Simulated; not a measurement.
Fe+, configuration [Ar] 3d6 4s1.

Calculated with a radial shooting solver on a logarithmic mesh with Libxc functionals: scalar-relativistic Kohn-Sham, PBE, spin-polarised, spherical densities, point nucleus; open shells are filled with parallel spins first.

Energy parts (eV):
total: -34620.981
kinetic: 35035.965
electron-nucleus: -82587.148
Hartree: 14441.956
exchange-correlation: -1511.754

Orbitals (lengths in bohr, moments of r in powers of bohr; <r^-3> diverges for s and p1/2; r(90%) holds 90 % of the orbital's charge):
| orbital | occ. | eigenvalue (eV) | r(90%) | <r^-3> |
|---|---|---|---|---|
| 1s up | 1 | -7006.811 | 0.104 | - |
| 1s down | 1 | -7006.780 | 0.104 | - |
| 2s up | 1 | -828.3111 | 0.414 | - |
| 2s down | 1 | -826.4341 | 0.413 | - |
| 2p up | 3 | -706.8355 | 0.386 | 480.1 |
| 2p down | 3 | -705.4069 | 0.385 | 481.6 |
| 3s up | 1 | -104.0139 | 1.21 | - |
| 3s down | 1 | -99.6415 | 1.22 | - |
| 3p up | 3 | -70.0371 | 1.32 | 59.95 |
| 3p down | 3 | -65.7245 | 1.33 | 59.21 |
| 3d up | 5 | -17.3605 | 1.91 | 5.037 |
| 3d down | 1 | -13.2983 | 2.03 | 4.814 |
| 4s up | 1 | -13.0697 | 3.96 | - |
| 4s down | 0 | -10.8485 | 4.13 | - |

The highest occupied level is 4s up at -13.070 eV. Summed over all electrons, <r^2> = 25.08 bohr^2, which gives a Langevin (diamagnetic) susceptibility term of -19.9 x 10^-6 cm^3/mol. Spin moment in Bohr magnetons: 5. For comparison, the ionisation energy in NIST's Atomic Spectra Database is 16.199 eV (measured). In exact Kohn-Sham theory the highest level is minus the ionisation energy, but local and semilocal functionals leave it too shallow, through self-interaction and a potential that decays too fast; potentials with the right tail come closer. The density falls to 0.001 e/bohr^3 at r = 3.84 bohr.

Time and hardware: the calculation behind this needed 0.15 s of wall time on one thread (processor not recorded).
